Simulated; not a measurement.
Start from `C#CC1[SiH2]S1` and change one atom or group to get `CC1[SiH2]S1`.

PBE0-D4/def2-TZVP geometries, multiplicity 1.

```csv
property,`C#CC1[SiH2]S1`
HOMO–LUMO gap (PBE0/def2-TZVPP) / eV,6.45
HOMO energy (ωB97M-V/def2-TZVPP) / eV,-9.23
"ideal-gas entropy at 298 K and 1 bar (rigid rotor, harmonic PBE0-D4/def2-TZVP) / J/(mol·K)",323
LUMO energy (PBE/def2-TZVPP) / eV,-1.54
size of the dipole moment (ωB97M-V/def2-TZVPP) / D,1.73
size of the dipole moment (B3LYP/def2-TZVPP) / D,1.70
```

Task: What does the change do to each property? (Best estimate.)

Result: Computed: 
```csv
property,`CC1[SiH2]S1`,shift
HOMO–LUMO gap (PBE0/def2-TZVPP) / eV,6.56,0.11
HOMO energy (ωB97M-V/def2-TZVPP) / eV,-9.10,0.13
"ideal-gas entropy at 298 K and 1 bar (rigid rotor, harmonic PBE0-D4/def2-TZVP) / J/(mol·K)",308,-15
LUMO energy (PBE/def2-TZVPP) / eV,-1.20,0.34
size of the dipole moment (ωB97M-V/def2-TZVPP) / D,1.86,0.13
size of the dipole moment (B3LYP/def2-TZVPP) / D,1.85,0.15
```

With PBE0 the HOMO rises by 0.21 eV and the LUMO rises by 0.33 eV, so the gap widens by about 0.12 eV. PBE moves the HOMO by 0.26 eV and ωB97M-V by 0.13 eV. The zero-point energy changes by 49.4 kJ/mol with +3 modes. Dipoles are sizes alone; their direction can turn.

B3LYP here is the variant with VWN-RPA as its local correlation; programs differ in this.

Positive LUMOs are unbound, so they and the gaps depend on the basis.

Wall-clock times of runs on species here (9 to 10 atoms): PBE0-D4/def2-TZVPP single point (2 runs), 4 to 4.4 s each; B97M-V/def2-TZVPP single point (2 runs), 10 to 14 s each; PBE0-D4/def2-TZVP relaxation (2 runs), 35 to 50 s each; PBE0-D4/def2-TZVP vibrational analysis (2 runs), 3.2 min each. They ran on 2 threads of Arm Neoverse V1 or Intel Xeon at 2.8 GHz. The hosts were shared, so the times are rough. The program was a development build.
